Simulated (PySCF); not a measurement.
**Identify the compound**

An unknown has the formula C₆H₁₂OSi₂. Its calculated NMR data are:

¹H NMR (400 MHz, computed): δ 6.49 (d, 1H), 5.28 (d, 1H), 5.12 (m, 1H), 5.00 (m, 1H), 3.99 (s, 3H), 1.00 (m, 1H), 0.74 (m, 1H), 0.53 (m, 1H), 0.49 (m, 1H), -0.33 (m, 1H).

¹³C{¹H} NMR (computed): δ 153.0 (CH), 117.7 (CH), 30.5 (C), 16.9 (CH), 8.7 (CH2), 6.0 (CH2).

Level of theory: GIAO PBE0/pcSseg-1 shieldings, structure optimised with GFN2-xTB, in PySCF (one averaged value for each set of equivalent atoms, gas phase, non-relativistic, single conformer).

References, each an isolated molecule treated in the same way: ¹H (σ = 31.72 ppm) and ¹³C (σ = 186.93 ppm) vs TMS.

Task: Which candidate is it?
A. [SiH3][C@]1(C2CC2)C=CO[SiH2]1
B. C=C(C)[C@@]1([SiH3])C=CO[SiH2]1
C. C=C1CC[C@@H]2[SiH2]O[SiH2][C@H]12
D. CC1=C2[SiH2]O[SiH2][C@H]2CC1
E. C[SiH2]c1ccc(C[SiH3])o1

Result: A. 

The formula gives 3 degrees of unsaturation (2 rings in the answer). 6 carbon signals for 6 carbons: no two carbons are equivalent. Carbon types of the structure: 1 × C, 3 × CH, 2 × CH2, leaving 5 H on heteroatoms. δC 153.0: alkene carbon bearing oxygen; an sp2 carbon further deshielded by the attached heteroatom. δC 117.7: β carbon of an enol-ether or enamine type C=C. δC 16.9, 8.7, 6.0: three-membered-ring carbon; carbons of three-membered rings are unusually shielded. δH 5.28: hydrogen on a β carbon of an enol-ether or enamine type C=C; attached to an sp2 carbon and in the plane of the double bond. δH 1.00, 0.74, 0.53, 0.49, -0.33: hydrogen on a three-membered-ring carbon; cyclopropane-type protons are shielded by the ring.

The others: C=C(C)[C@@]1([SiH3])C=CO[SiH2]1 would give 8 signals for carbon-bound and other non-exchanging H, not 10; CC1=C2[SiH2]O[SiH2][C@H]2CC1 has carbons computed at 161.9, 143.8, 48.0, 44.5, 32.0, 22.0, with a different DEPT pattern; C=C1CC[C@@H]2[SiH2]O[SiH2][C@H]12 would give 12 signals for carbon-bound and other non-exchanging H, not 10; C[SiH2]c1ccc(C[SiH3])o1 would give 6 signals for carbon-bound and other non-exchanging H, not 10.

Shifts are as computed. Against solution values, carbons near 30 ppm lie about +3 ppm off and those near 130 ppm about +5 ppm. Of 1211 compounds with measured shifts, 218 miss one by over three times the rms of a fit or turn the order of signals round; such compounds aren't used in these exercises. Multiplicities follow the n + 1 count of equivalent neighbours, as no J values were calculated; m marks all less simple cases, F and P coupling included.

Run times: 5 timed runs behind this (PBE0/pcSseg-1 NMR shielding; inputs of 21 atoms) took 95 s to 3.4 min of wall time each (median 2 min), on one thread of Arm Neoverse N1 or Intel Xeon at 2.5 GHz. The hosts were shared with other jobs.
